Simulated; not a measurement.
`CB(N)P` + `NCS[SiH3]` → `NCSP` + `CB(N)[SiH3]`  (redistribution)

Isolated molecules relaxed with PBE0-D4/def2-TZVP; ΔE leaves out vibrations. CCSD(T)/CBS is the MP2 limit (def2-TZVPP, def2-QZVPP) plus CCSD(T) − MP2 in def2-TZVPP, frozen cores. DFT in def2-TZVPP. One conformer a species, not always the lowest.

| level | ΔE (eV) |
| --- | --- |
| B97M-V | 0.55 |
| revPBE | 0.45 |
| PBE0 | 0.52 |
| r2SCAN0 | 0.57 |
| LC-ωPBE | 0.59 |
| MP2/def2-TZVPP | 0.64 |
| MP2/def2-QZVPP | 0.64 |
| SCS-MP2/def2-QZVPP | 0.62 |

Problem. What does CCSD(T)/CBS give? (Best estimate.)

Solution. The program gave: +0.59 eV. The listed levels differ from it by -0.04, -0.14, -0.07, -0.02, 0.00, 0.05, 0.05, 0.03 eV.

Largest T1 diagnostic among the species: 0.013.

In def2-TZVPP, CCSD(T) changes the Hartree–Fock value by −0.08 eV (the triples alone add −0.02 eV) and MP2 changes it by −0.03 eV. From r2SCAN to r2SCAN0 (25 % exact exchange), in def2-TZVPP and without D4, ΔE moves by +0.04 eV. Leaving LDA and LC-ωPBE aside and taking each functional with its dispersion term where it has one, the values, not all of them listed here, spread over 0.15 eV, from PBE-D4 to PBE-QIDH.

CCSD(T)/CBS has its own doubt, a few kJ/mol and more with outer-core shells, so smaller differences from it don't rank the levels.

Wall times of runs on species here (10 to 12 atoms): PBE-D4/def2-TZVPP single point (4 runs), 2 to 4.8 s each; CCSD(T)/def2-TZVPP single point (4 runs), 47 s to 12 min each. They ran on 2 to 4 threads of various Arm Neoverse and Intel Xeon processors. The hosts were shared with other jobs. The program was a development build.
